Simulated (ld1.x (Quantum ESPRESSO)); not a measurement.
**Logarithmic derivatives: beryllium (Be), TM**

| Property | Result |
| --- | --- |
| Element | beryllium |
| Generator | ld1.x (Quantum ESPRESSO) 7.5 |
| Type | norm-conserving Troullier–Martins (Kleinman–Bylander form) |
| Functional | revPBE |
| Relativity | non-relativistic |
| Frozen core | none |
| Valence charge | 4 |
| Reference configuration | 1s2 2s1 2p0 (charge +1) |
| Partial waves | 2p (bound, empty): rc 4.20 bohr; 3d channel at 0.4 Ry: rc 3.40 bohr; 1s (bound): rc 0.35 bohr |
| Local potential | the s channel |
| Core correction | none |

Occupied shells without a wave of their own: 2s. They enter only through the test configuration that unscreens the potential.

The phase is arctan(r·u′/u) with u = r·R(r), unwrapped; energies in Ry, scanned from -11 to 5 Ry. A pole is an energy at which the radial function vanishes at the test radius. The pseudo phase is shifted by a multiple of π to meet the all-electron one at the reference energy, and phase errors are pseudo minus all-electron; the curves can meet again beyond the range given. Levels narrower than the energy grid can be missing from the lists of poles.

Task: For each channel, where are the poles, and over which energies does the pseudopotential scatter like the atom?

Result:

```
channel  radius (bohr)  reference energy (Ry)  poles, all-electron      poles, pseudo  unbroken range about the reference energy with phases within 0.05 rad  phase error 1 Ry above the reference energy (rad)
      s           4.57                  -8.67    -0.95, 0.90, 3.73  -0.95, 0.90, 3.73                                                        the whole range                                             -0.000
      p           4.57                  -0.72    -0.64, 0.94, 3.42        -0.64, 1.29                                                             below -0.2                                             +0.255
      d           4.57                   0.40           0.42, 2.48         0.42, 2.55                                                              below 1.3                                             +0.040
```

Note: ghost state, extra bound levels that the all-electron valence spectrum of the same l lacks: p at -9.1 eV. A true bound ghost makes a file unfit for plane-wave use.

Phases in the p channel:

```json
{"E (Ry)": "-11.00", "all-electron": "1.503", "pseudo": "1.503"}
{"E (Ry)": "-10.52", "all-electron": "1.502", "pseudo": "1.502"}
{"E (Ry)": "-10.04", "all-electron": "1.500", "pseudo": "1.500"}
{"E (Ry)": "-9.56", "all-electron": "1.498", "pseudo": "1.498"}
{"E (Ry)": "-9.08", "all-electron": "1.496", "pseudo": "1.496"}
{"E (Ry)": "-8.60", "all-electron": "1.494", "pseudo": "1.494"}
{"E (Ry)": "-8.12", "all-electron": "1.492", "pseudo": "1.492"}
{"E (Ry)": "-7.64", "all-electron": "1.489", "pseudo": "1.489"}
{"E (Ry)": "-7.16", "all-electron": "1.486", "pseudo": "1.486"}
{"E (Ry)": "-6.68", "all-electron": "1.483", "pseudo": "1.483"}
{"E (Ry)": "-6.20", "all-electron": "1.479", "pseudo": "1.479"}
{"E (Ry)": "-5.72", "all-electron": "1.475", "pseudo": "1.475"}
{"E (Ry)": "-5.24", "all-electron": "1.470", "pseudo": "1.470"}
{"E (Ry)": "-4.76", "all-electron": "1.465", "pseudo": "1.465"}
{"E (Ry)": "-4.28", "all-electron": "1.458", "pseudo": "1.458"}
{"E (Ry)": "-3.80", "all-electron": "1.450", "pseudo": "1.450"}
{"E (Ry)": "-3.32", "all-electron": "1.440", "pseudo": "1.440"}
{"E (Ry)": "-2.84", "all-electron": "1.427", "pseudo": "1.427"}
{"E (Ry)": "-2.36", "all-electron": "1.409", "pseudo": "1.409"}
{"E (Ry)": "-1.88", "all-electron": "1.382", "pseudo": "1.382"}
{"E (Ry)": "-1.40", "all-electron": "1.331", "pseudo": "1.331"}
{"E (Ry)": "-0.92", "all-electron": "1.115", "pseudo": "1.115"}
{"E (Ry)": "-0.44", "all-electron": "-1.812", "pseudo": "-1.806"}
{"E (Ry)": "0.04", "all-electron": "-2.810", "pseudo": "-2.561"}
{"E (Ry)": "0.52", "all-electron": "-4.530", "pseudo": "-4.420"}
{"E (Ry)": "1.00", "all-electron": "-4.731", "pseudo": "-4.653"}
{"E (Ry)": "1.48", "all-electron": "-4.874", "pseudo": "-4.743"}
{"E (Ry)": "1.96", "all-electron": "-5.580", "pseudo": "-4.817"}
{"E (Ry)": "2.44", "all-electron": "-7.613", "pseudo": "-4.933"}
{"E (Ry)": "2.92", "all-electron": "-7.784", "pseudo": "-5.407"}
{"E (Ry)": "3.40", "all-electron": "-7.852", "pseudo": "-7.379"}
{"E (Ry)": "3.88", "all-electron": "-7.907", "pseudo": "-7.684"}
{"E (Ry)": "4.36", "all-electron": "-7.987", "pseudo": "-7.770"}
{"E (Ry)": "4.84", "all-electron": "-8.300", "pseudo": "-7.815"}
```

The run behind this took 0.97 s of wall time on one thread (processor not recorded).
